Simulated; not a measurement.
`[NH2][Ge]([Cl])([Cl])[Cl]` + `CCNC` → `CC[N](C)[Ge]([Cl])([Cl])[Cl]` + NH₃  (ligand exchange at a Ge–N bond)

Calculated with an electronic-structure code (gas phase, PBE0-D4/def2-TZVP geometries, no zero-point term in ΔE). CCSD(T)/CBS adds triple-zeta CCSD(T) − MP2 to the extrapolated MP2 energy (def2 sets, frozen cores). This one scheme is used for every species. Functionals use def2-TZVPP. For Ge outer-core shells are correlated without core-valence functions, which leaves a few kJ/mol of doubt a bond. Scalar relativity is left out up to krypton. One conformer a species, not always the lowest.

```csv
level,ΔE (kJ/mol)
B2PLYP,0.5
BHLYP,10.0
```

Question: What does CCSD(T)/CBS give? (An estimate is asked.)

Answer: The calculation gave: -10.4 kJ/mol. The listed levels differ from it by 10.9, 20.4 kJ/mol.

Largest T1 diagnostic among the species: 0.010.

Leaving LDA and LC-ωPBE aside and taking each functional with its dispersion term where it has one, the values, not all of them listed here, spread over 9.9 kJ/mol, from BLYP-D4 to B2PLYP. LDA lies −10.9 kJ/mol from PBE without D4. In def2-TZVPP, CCSD(T) changes the Hartree–Fock value by −27.5 kJ/mol (the triples alone add −4.7 kJ/mol) and MP2 changes it by −32.3 kJ/mol.

CCSD(T)/CBS has its own doubt, a few kJ/mol and more with outer-core shells, so smaller differences from it don't rank the levels.

Wall-clock times of runs on species here: PBE0-D4/def2-TZVP vibrational analysis (4 runs), 7.5 s to 2.1 min each. They ran on 2 to 4 threads of AMD EPYC 7R13 or Arm Neoverse V2 (where recorded), plus one NVIDIA H100 GPU for one of the runs. Some shared hosts and GPUs; development build.
